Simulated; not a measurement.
`[OH][InH][ZnH]` + `[SH][GaH2]` → `[ZnH][S][GaH2]` + `[OH][InH2]` at 400 K and 1 bar (cleavage of the Zn–In bond).

Calculated with an electronic-structure code (gas phase, PBE0-D4/def2-TZVP geometries, no zero-point term in ΔE). CCSD(T)/CBS is the MP2 limit (def2-TZVPP, def2-QZVPP) plus CCSD(T) − MP2 in def2-TZVPP, frozen cores. Elements past krypton have def2 core potentials. For Ga, In outer-core shells are correlated without core-valence functions, which leaves a few kJ/mol of doubt a bond. Scalar relativity is left out up to krypton. Each species was taken in one conformer, which may not be the lowest.

```tsv
species	CCSD(T)/CBS energy (Eh)	H − E (kJ/mol)	S (J/(mol·K))
`[OH][InH][ZnH]`	-2045.17442	94.1	365.2
`[SH][GaH2]`	-2323.53734	79.9	297.4
`[ZnH][S][GaH2]`	-4101.94463	84.9	363.7
`[OH][InH2]`	-266.78179	85.2	295.5
```

H − E and S are ideal-gas, rigid-rotor, harmonic terms from PBE0-D4/def2-TZVP, for one conformer and one mirror image of each species. 1 Eh = 2625.50 kJ/mol, R = 8.31446 J/(mol·K).

Problem. By hand: ΔE, ΔH, ΔS and ΔG.

Solution. ΔE = (-4101.94463) + (-266.78179) − (-2045.17442) − (-2323.53734) = -0.01466 Eh = -38.5 kJ/mol. Δ(H − E) = 84.9 + 85.2 − 94.1 − 79.9 = -3.9, so ΔH = -42.4 kJ/mol. ΔS = 363.7 + 295.5 − 365.2 − 297.4 = -3.4 J/(mol·K). ΔG = -42.4 − 400 × (-3.4)/1000 = -41.0 kJ/mol.

Problem. By hand: the equilibrium constant, and the temperature at which ΔG would vanish if ΔH and ΔS stayed fixed.

Solution. log₁₀ K = −ΔG/(RT ln 10) = 5.4. ΔG = 0 at ΔH/ΔS = 12471 K, far beyond where these terms or the molecules hold.

The number of gas molecules stays the same, so ΔS is small and ΔH decides. A doubt of 5 kJ/mol in ΔE shifts log₁₀ K by 0.7 here. Other conformers and mirror images would add mixing entropy, several J/(mol·K) or more a flexible species. These are equilibria of isolated gas molecules and say nothing of rates. Largest T1 diagnostic: 0.017 (customary marks: 0.02 for closed shells, 0.045 for open ones).

Wall times of runs on species here (5 to 6 atoms): PBE0-D4/def2-TZVPP single point (4 runs), 0.96 to 2.1 s each on 2 to 4 threads; MP2/def2-QZVPP single point, 6.5 s on 2 threads; CCSD(T)/def2-TZVPP single point (2 runs), 9 to 10 s each on 2 threads; PBE0-D4/def2-TZVP vibrational analysis (4 runs), 24 to 61 s each on 2 to 4 threads. They ran on various AMD EPYC, Arm Neoverse and Intel Xeon processors (where recorded). Some hosts were shared with other jobs. The program was a development build.
